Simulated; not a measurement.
Reactions of C₅H₁₂ (`CC(C)(C)C`).

Isolated molecules relaxed with PBE0-D4/def2-TZVP; ΔE leaves out vibrations. CCSD(T)/CBS is the MP2 limit (def2-TZVPP, def2-QZVPP) plus CCSD(T) − MP2 in def2-TZVPP, frozen cores. This one scheme is used for every species. Functionals use def2-TZVPP. B3LYP here is the variant with VWN-RPA as its local correlation; programs differ in this. def2 core potentials past Kr. For I, Se, Te, Ti outer-core shells are correlated without core-valence functions, which leaves a few kJ/mol of doubt a bond. Scalar relativity is left out up to krypton. Each species was taken in one conformer, which may not be the lowest.

```tsv
reaction	B3LYP-D4 (kJ/mol)	r2SCAN-D4 (kJ/mol)
`CC(C)(C)C` + `OC(F)[TeH]` → `COC(F)[TeH]` + `CC(C)C`	51	58
`CC(C)(C)C` + `C=C(Cl)OC` → `C=C(Cl)OCC` + `CC(C)C`	-8	-7
`CC(C)(C)C` + HI → `CC(C)(C)I` + CH₄	-16	-14
`CC(C)(C)C` + `[OH][Ti]([F])([Cl])[SeH]` → `C[Se][Ti]([OH])([F])[Cl]` + `CC(C)C`	6	10
`CC(C)(C)C` + H₂S → `CC(C)(C)S` + CH₄	-4	-3
`CC(C)(C)C` + `N[Si](F)(F)F` → `CC(C)(C)N[Si](F)(F)F` + CH₄	7	10
`CC(C)(C)C` + `N=C(F)Cl` → `C/N=C(/F)Cl` + `CC(C)C`	21	26
`CC(C)(C)C` + `CC(C)(C)O` → `CC(C)(C)OC(C)(C)C` + CH₄	36	39
```

Task: Give the CCSD(T)/CBS values in the same order. (An estimate is asked.)

Result: The calculation gave: 59, -4, -17, 11, -1, 15, 31, 44 kJ/mol.

Largest T1 diagnostic: 0.023, for `[OH][Ti]([F])([Cl])[SeH]`.

Wall-clock times of runs on species here: PBE0-D4/def2-TZVP vibrational analysis (10 runs), 1.7 s to 5.1 min each. They ran on 2 to 4 threads of various AMD EPYC, Arm Neoverse and Intel Xeon processors (where recorded), plus one NVIDIA H100 GPU for one of the runs. Some shared hosts and GPUs; development build.
